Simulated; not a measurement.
Relaxation path of [Al(Me)(OSiOH3)]+ (ligands placed rigidly round Al1: bent 90). Level of theory: PBE0/def2-SVP, restricted.

SMILES: [CH3][Al+][O][Si](O)(O)O
```xyz
13

Al     1.1110    -0.0752    -1.9536
C      2.4979    -0.0752    -0.5666
H      2.6599    -1.1009    -0.2180
H      2.1666     0.5486     0.2720
H      3.4301     0.3251    -0.9808
O     -0.0288    -0.0752    -0.8138
Si    -1.3657     0.0349     0.2859
O     -2.0896     1.3401    -0.2910
O     -0.7031     0.1222     1.7417
O     -2.2148    -1.3053     0.1019
H     -3.0369     1.4252    -0.3634
H     -0.3170     0.9073     2.1232
H     -2.1094    -2.0713     0.6623
```
Charge +1, spin multiplicity 1.

Energy above the end point at the optimiser's evaluations (trial steps that it rejected included):

```
evaluation | kcal/mol
        1 | ############################## 72.97
        3 | #################### 48.03
        6 | ############## 33.83
        8 | ############ 28.99
       10 | ########### 26.69
       12 | ########### 26.39
       15 | ########### 25.88
       17 | ########### 25.59
       19 | ########## 23.86
       21 | ###### 14.06
       24 | # 2.56
       26 |  0.24
       28 |  0.11
       31 |  0.07
       33 |  0.06
       35 |  0.06
       37 |  0.05
       40 |  0.05
       42 |  0.18
       44 |  0.04
       47 |  0.16
       49 |  0.03
       51 |  0.03
       53 |  0.02
       56 |  0.01
       58 |  0.01
       60 |  0.00
       62 |  0.00
       65 |  0.00
       67 |  0.00
```

Distances along the way (Å):

| evaluation | Al1–O9 |
|---|---|
| 1 | 4.12 |
| 14 | 3.37 |
| 27 | 1.85 |
| 40 | 1.86 |
| 53 | 1.86 |
| 67 | 1.86 |

Outcome: it rearranges (formed Al1–O9), and the centre is planar with angles of 82°, 130° and 147°; minimum (C1).
